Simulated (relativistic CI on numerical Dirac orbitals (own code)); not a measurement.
# Sensitivity of the levels of Lv⁸⁸⁺ to α and to the nuclear radius

Computed by Dirac-Coulomb-Breit CI, orbitals from a KLI potential per configuration, derivatives by finite differences, unscaled Slater integrals, QED left out (own radial code, finite nucleus).

Configuration list (outside the closed core [Ne] 3s2): 3p6 3d10, 3p6 3d9 4s, 3p6 3d9 4p, 3p6 3d9 4d, 3p5 3d10 4s, 3p6 3d8 4s2, 3p6 3d9 4f, 3p6 3d8 4s 4p. Levels of other configurations are missing.

With x = (α/α₀)² − 1 an excitation energy changes as ω = ω₀ + qx; K = 2q/ω₀ is the relative enhancement. Terms are leading LS components, so labels can repeat. The field-shift factor is F = δν/δ⟨r²⟩ for the transition from the lowest level.

Lowest level 3p6 3d10 1S_0.

```
            Level  ω₀ (cm⁻¹)    q (cm⁻¹)  F (GHz/fm²)
  3p6 3d9 4s 3D_3   33357125   -2.16e+07       188000
  3p6 3d9 4s 1D_2   33393776  -2.157e+07       188000
 3p6 3d9 4p 3P°_2   35123636  -2.165e+07        53400
 3p6 3d9 4p 3F°_3   35135626  -2.165e+07        53300
  3p6 3d9 4s 3D_1   37863111  -1.688e+07       190000
  3p6 3d9 4s 3D_2   37879447  -1.688e+07       190000
 3p6 3d9 4p 3F°_2   39616718  -1.696e+07        55100
 3p6 3d9 4p 3D°_1   39685535   -1.69e+07        55000
3p5 3d10 4s 3P°_2   43687124  -1.604e+07       189000
3p5 3d10 4s 1P°_1   43741025  -1.593e+07       188000
 3p6 3d9 4p 3F°_4   45028240  -3.262e+06         5440
 3p6 3d9 4p 1D°_2   45079614  -3.407e+06         7670
 3p6 3d9 4p 1P°_1   45107339  -3.461e+06         8530
```

At this charge energies of transitions that change n are usually good to better than 1 %, and those within a shell (Δn = 0) to a few per cent.

(1) Which transition from the lowest level has the largest |K|?

Results:

(1) 3p6 3d9 4s 3D_3 at 33357125 cm⁻¹, K = -1.3.
